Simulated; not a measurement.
`O[Si]1([SeH])CN1` + `B[SiH2]Br` → `B[Si]1(O)CN1` + `[SeH][SiH2]Br`  (redistribution)

Calculated with an electronic-structure code (gas phase, PBE0-D4/def2-TZVP geometries, no zero-point term in ΔE). CCSD(T)/CBS is the MP2 limit (def2-TZVPP, def2-QZVPP) plus CCSD(T) − MP2 in def2-TZVPP, frozen cores. For Br, Se outer-core shells are correlated without core-valence functions, which leaves a few kJ/mol of doubt a bond. Scalar relativity is left out up to krypton. Each species was taken in one conformer, which may not be the lowest.

`O[Si]1([SeH])CN1`:

```xyz
10

O    -1.876    0.765    0.091
Si   -0.335    0.319   -0.224
Se    0.457    1.697   -1.832
C     0.131   -1.390    0.160
N     0.769   -0.238    0.916
H    -2.070    1.704    0.090
H     1.839    1.407   -1.434
H    -0.596   -1.985    0.715
H     0.835   -2.004   -0.399
H     0.846   -0.276    1.918
```

`B[SiH2]Br`:

Cartesian coordinates in Å:
```
B 0.229 1.204 0.236
Si -0.214 -0.691 -0.243
Br 0.767 -2.199 1.077
H 0.936 1.504 1.148
H -0.247 2.077 -0.431
H 0.212 -0.983 -1.638
H -1.683 -0.911 -0.148
```

`B[Si]1(O)CN1`:

```xyz
11

B    -0.117   -1.332   -1.631
Si    0.372   -0.180   -0.099
O     1.776   -0.660    0.614
C    -0.938    0.646    0.916
N    -0.144    1.455   -0.052
H    -0.837   -0.899   -2.479
H     0.209   -2.480   -1.680
H     2.056   -0.207    1.411
H    -2.008    0.620    0.725
H    -0.704    0.767    1.976
H     0.336    2.269    0.300
```

`[SeH][SiH2]Br`:

```xyz
6

Se   -1.767   -0.125    0.434
Si    0.480    0.079    0.254
Br    1.112    1.500   -1.332
H    -1.869   -0.842   -0.844
H     1.109   -1.219   -0.069
H     0.936    0.607    1.558
```

```json
{"species": "`O[Si]1([SeH])CN1`", "HF/def2-QZVPP energy (Eh)": "-2859.06534"}
{"species": "`B[SiH2]Br`", "HF/def2-QZVPP energy (Eh)": "-2888.45335"}
{"species": "`B[Si]1(O)CN1`", "HF/def2-QZVPP energy (Eh)": "-484.38280"}
{"species": "`[SeH][SiH2]Br`", "HF/def2-QZVPP energy (Eh)": "-5263.13314"}
```

Task: Work out ΔE.

Result: ΔE = (-484.38280) + (-5263.13314) − (-2859.06534) − (-2888.45335) = 0.00275 Eh = +0.07 eV. CCSD(T)/CBS gives +0.02 eV.

Largest T1 diagnostic among the species: 0.014.

In def2-TZVPP, CCSD(T) changes the Hartree–Fock value by −0.04 eV (the triples alone add −0.01 eV) and MP2 changes it by −0.04 eV. From PBE to PBE0 (25 % exact exchange), in def2-TZVPP and without D4, ΔE moves by +0.06 eV.

Wall times of runs on species here (6 to 11 atoms): PBE0-D4/def2-TZVPP single point (4 runs), 2.2 to 4.2 s each; MP2/def2-QZVPP single point (4 runs), 17 to 29 s each; PBE0-D4/def2-TZVP relaxation (4 runs), 18 to 78 s each; CCSD(T)/def2-TZVPP single point (4 runs), 51 s to 4.5 min each; PBE0-D4/def2-TZVP vibrational analysis (3 runs), 86 s to 2.2 min each. They ran on 2 to 4 threads of Arm Neoverse V1 or Arm Neoverse V2. The hosts were shared, and the program was a development build.
